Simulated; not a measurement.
Reactions of Cl3FHf, SMILES `[F][Hf]([Cl])([Cl])[Cl]`.

Computed with an electronic-structure code on PBE0-D4/def2-TZVP structures; ΔE is electronic, products minus reactants. CBS: MP2 limit from def2 TZ/QZ plus the TZ coupled-cluster correction, frozen cores. This one scheme is used for every species. DFT in def2-TZVPP. def2 core potentials past Kr. For Br, Hf, Mo outer-core shells are correlated without core-valence functions, which leaves a few kJ/mol of doubt a bond. Scalar relativity is left out up to krypton. Each species was taken in one conformer, which may not be the lowest.

| reaction | ωB97X-V (kJ/mol) | B2PLYP (kJ/mol) | RPA@PBE/def2-TZVPP (kJ/mol) | PBE-D4 (kJ/mol) |
| --- | --- | --- | --- | --- |
| `[F][Hf]([Cl])([Cl])[Cl]` + `O[Si](O)([SiH3])Br` → `[OH][Hf]([F])([Cl])[Cl]` + `O[Si]([SiH3])(Cl)Br` | 21 | 26 | 28 | 21 |
| `[F][Hf]([Cl])([Cl])[Cl]` + `C[O][Mo]([OH])([F])([F])([F])[Cl]` → `[Cl][Hf]([Cl])([Cl])[Cl]` + `C[O][Mo]([OH])([F])([F])([F])[F]` | -3 | 5 | 3 | 6 |
| `[F][Hf]([Cl])([Cl])[Cl]` + `O[SiH3]` → `[SiH3][O][Hf]([Cl])([Cl])[Cl]` + H–F | 16 | 12 | 3 | 18 |
| `[F][Hf]([Cl])([Cl])[Cl]` + `C#C` → `C#[C][Hf]([F])([Cl])[Cl]` + HCl | 130 | 127 | 112 | 124 |

(1) Give the CCSD(T)/CBS values in the same order. (Estimate.)

Largest T1 diagnostic: 0.025, for `C[O][Mo]([OH])([F])([F])([F])[Cl]`.

Answers

(1) Computed: 25, 6, 3, 127 kJ/mol.

Wall times of runs on species here: PBE0-D4/def2-TZVP vibrational analysis (13 runs), 1.2 s to 4.7 min each. They ran on 2 to 4 threads of various AMD EPYC, Arm Neoverse and Intel Xeon processors (where recorded), plus one NVIDIA H100 GPU for 3 of the runs. Some shared hosts and GPUs; development build.
